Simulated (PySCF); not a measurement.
NMR problem set

- structure optimised with GFN2-xTB
- GIAO PBE0/pcSseg-1 shieldings
- program: PySCF
- single conformer, non-relativistic, one averaged value for each set of equivalent atoms, isolated molecule

Referencing at the same level of theory: ¹H, ¹³C against TMS. Splittings of carbon signals by F and P are missing where no couplings were computed. Where no couplings were computed, multiplicities follow the n + 1 count of equivalent neighbours, and m marks all less simple cases (inequivalent or close neighbours, rings, F or P nearby). Shifts are as computed. Against solution values, carbons near 30 ppm lie about +3 ppm off and those near 130 ppm about +5 ppm. Of 1211 compounds with measured shifts, 218 miss one by over three times the rms of a fit or turn the order of signals round; such compounds aren't used in these exercises.

Question: C$_{5}$H$_{8}$O$_{2}$. ¹H NMR (300 MHz, computed): δ 6.36 (d, 1H), 5.51 (m, 1H), 4.99 (m, 1H), 3.60 (s, 3H), 2.96 (m, 1H), 2.75 (m, 1H). ¹³C{¹H} NMR (computed): δ 152.3 (CH), 109.7 (CH), 103.9 (CH), 57.2 (CH3), 42.3 (CH2). Identify the compound.

Answer: SMILES CO[C@@H]1CC=CO1. The formula gives 2 degrees of unsaturation (1 ring in the answer). 5 carbon signals for 5 carbons: no two carbons are equivalent. Carbon types of the structure: 3 × CH, 1 × CH2, 1 × CH3, which accounts for all hydrogens. δC 152.3: alkene carbon bearing oxygen; an sp2 carbon further deshielded by the attached heteroatom. δC 109.7: sp3 carbon bearing two oxygens; 2 electronegative neighbours deshield it. δC 103.9: β carbon of an enol-ether or enamine type C=C; the O or N lone pair pushes π density onto this β carbon and shields it. δH 3.60: hydrogen on a methyl carbon bonded to O; its carbon carries O, an electronegative neighbour.

The data come from this structure; uniqueness wasn't tested.

Question: C$_{5}$H$_{8}$N$_{2}$. ¹H NMR (600 MHz, computed): δ 7.57 (m, 1H), 7.36 (m, 1H), 6.42 (m, 1H), 4.24 (q, 2H), 1.38 (t, 3H). ¹³C{¹H} NMR (computed): δ 142.4, 130.8, 111.8, 49.9, 20.8. What is it?

Answer: 1-ethylpyrazole. The formula gives 3 degrees of unsaturation (1 ring in the answer). 5 carbon signals for 5 carbons: no two carbons are equivalent. Carbon types of the structure: 3 × CH, 1 × CH2, 1 × CH3, which accounts for all hydrogens. δC 142.4, 130.8: aromatic CH next to a ring nitrogen. δC 111.8: aromatic CH. δH 7.57, 7.36: hydrogen on an aromatic CH next to a ring nitrogen; the ring current deshields protons in the ring plane. δH 6.42: hydrogen on an aromatic CH; ring-current deshielding.

The data come from this structure; uniqueness wasn't tested.

Question: C$_{6}$H$_{10}$F$_{2}$O. ¹H NMR (400 MHz, computed): δ 6.16 (m, 1H), 4.24 (m, 1H), 3.52 (m, 1H), 3.42 (m, 1H), 1.99 (m, 1H), 1.76 (m, 1H), 1.60 (m, 1H), 1.60 (m, 1H), 1.40 (m, 1H), 1.31 (m, 1H). ¹³C{¹H} NMR (computed): δ 122.7 (CH), 82.5 (CH), 72.8 (CH2), 29.9 (CH2), 26.5 (CH2), 26.0 (CH2). Identify the compound.

Answer: `FC(F)[C@@H]1CCCCO1`. Rings plus π bonds: 1 (1 ring in the answer). 6 carbon signals for 6 carbons: no two carbons are equivalent. Carbon types of the structure: 2 × CH, 4 × CH2, which accounts for all hydrogens. δC 122.7: sp3 CH bonded to 2 F; 2 electronegative neighbours deshield it. δC 82.5: sp3 CH bonded to O; the inductive effect lowers its shielding. δC 72.8: sp3 CH2 bonded to O; the inductive effect lowers its shielding. δH 6.16: hydrogen on an sp3 CH bonded to 2 F; its carbon carries F, an electronegative neighbour.

The data come from this structure; uniqueness wasn't tested.

Timing: 3 timed runs behind this (PBE0/pcSseg-1 NMR shielding; inputs of 15 to 19 atoms) took 16 to 27 s of wall time each, on one thread (processor not recorded).
